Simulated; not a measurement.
C$_{2}$H$_{7}$AlClN (`C[N](C)[AlH][Cl]`). Charge 0, multiplicity 1.

| atom | x (Å) | y (Å) | z (Å) |
| --- | --- | --- | --- |
| C1 | 1.331 | -0.330 | -0.265 |
| N2 | -0.040 | 0.041 | -0.006 |
| C3 | -0.769 | -0.985 | 0.702 |
| Al4 | -0.797 | 1.560 | -0.477 |
| Cl5 | 0.370 | 2.972 | -1.505 |
| H6 | 1.390 | -1.244 | -0.873 |
| H7 | 1.853 | 0.465 | -0.800 |
| H8 | 1.876 | -0.525 | 0.670 |
| H9 | -1.802 | -0.674 | 0.883 |
| H10 | -0.311 | -1.205 | 1.676 |
| H11 | -0.797 | -1.925 | 0.134 |
| H12 | -2.303 | 1.850 | -0.138 |

Q: What are the harmonic wavenumbers in cm⁻¹ at PBE0-D4/def2-TZVP (finite differences of forces, unscaled)? (Estimate.)

A: the program gave: 93, 122, 205, 247, 257, 293, 360, 468, 512, 626, 701, 1031, 1092, 1116, 1170, 1223, 1321, 1442, 1468, 1471, 1481, 1498, 1520, 1982, 2986, 2991, 3026, 3035, 3100, 3122.

Q: Is this a minimum?

A: Yes, all 30 modes are real.

Q: Give the ideal-gas thermochemistry at 298.15 K and 1 bar (rigid rotor, harmonic oscillator; point group Cs, symmetry number 1).

A: Zero-point energy 239.0 kJ/mol; H(298) − E = 261.1 kJ/mol; entropy 354.4 J/(mol·K), of which translation 167.2, rotation 115.0, vibration 72.1; G(298) − E = 155.4 kJ/mol. Modes under 100 cm⁻¹ are hindered rotations or soft bends, so the harmonic entropy is rough.

Q: And at 400, 500, 600, 800 and 1000 K?

A: 
```csv
T (K),H − E (kJ/mol),S (J/mol/K),G − E (kJ/mol)
400,273.5,390.2,117.4
500,287.8,421.9,76.8
600,303.8,451.1,33.1
800,340.1,503.2,-62.4
1000,381.0,548.7,-167.7
```

Wall-clock times of runs on this molecule (12 atoms): PBE0-D4/def2-TZVP relaxation, 23 s; PBE0-D4/def2-TZVP vibrational analysis, 2.5 min. They ran on 4 threads of Arm Neoverse V2. The hosts were shared, so the times are rough. The program was a development build.
